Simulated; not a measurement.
Program: an electronic-structure code.

input.yaml

```yaml
crystal:
  periodic: [false, false, false]
  atoms:
    - { symbol: B, position_ang: [-0.507984, 0.959441, -1.613049] }
    - { symbol: F, position_ang: [0.539852, 1.657502, -1.986692] }
    - { symbol: F, position_ang: [-0.825123, -0.148108, -2.245574] }
    - { symbol: F, position_ang: [-1.259542, 1.384485, -0.618816] }
    - { symbol: H, position_ang: [1.090662, -0.106023, 0.153721] }
    - { symbol: Si, position_ang: [0.405183, -0.773472, 1.300507] }
    - { symbol: H, position_ang: [0.036748, 0.255511, 2.310662] }
    - { symbol: H, position_ang: [-0.817577, -1.460162, 0.801232] }
    - { symbol: H, position_ang: [1.337781, -1.769174, 1.897909] }
magnetization:
  spin_polarized: true
basis:
  gaussian: { orbitals: def2-SVP }
hamiltonian:
  xc: b3lyp
  dispersion: d4
neb:
  order_check: false
  images: 5
  f_tol: 0.03
  max_iterations: 8
  spring: 50.0
  final_atoms:
    - { symbol: B, position_ang: [-0.75888266, 0.17225342, -0.69651876] }
    - { symbol: F, position_ang: [1.45860625, 1.35492746, -0.75686622] }
    - { symbol: F, position_ang: [-0.3000716, -0.29245955, -1.86497015] }
    - { symbol: F, position_ang: [-1.64247379, 1.15074797, -0.78172343] }
    - { symbol: H, position_ang: [1.54826503, 0.83549435, -1.52399558] }
    - { symbol: Si, position_ang: [-0.18128666, -0.64543778, 1.07041142] }
    - { symbol: H, position_ang: [0.07304376, 0.42477951, 2.07564688] }
    - { symbol: H, position_ang: [-1.25350947, -1.5444435, 1.59761066] }
    - { symbol: H, position_ang: [1.05630914, -1.45586187, 0.88030518] }
  initial_path: idpp
  optimiser: cg
```

Run as:

```bash
$ dft run input.yaml --threads 2 --pin off --max-ram 3072MiB --backend cpu --events-out ev --progress --plain --runs-dir out
```

Q: Does this input run?

A: The program refused the input.

```
Error: YAML parse error: error: line 37 column 14: unknown variant `cg`, expected one of quadratic_models, fire, lbfgs
  --> <input>:37:14
   |
35 |     - { symbol: H, position_ang: [1.05630914, -1.45586187, 0.88030518] }
36 |   initial_path: idpp
37 |   optimiser: cg
   |              ^ unknown variant `cg`, expected one of quadratic_models, fire, lbfgs
```

Timing: the B3LYP-D4/def2-SVP path search behind this (9 atoms in its input) lasted 0.02 s of wall time on 2 threads of Arm Neoverse V2. The host was shared with other jobs. The program was a development build.
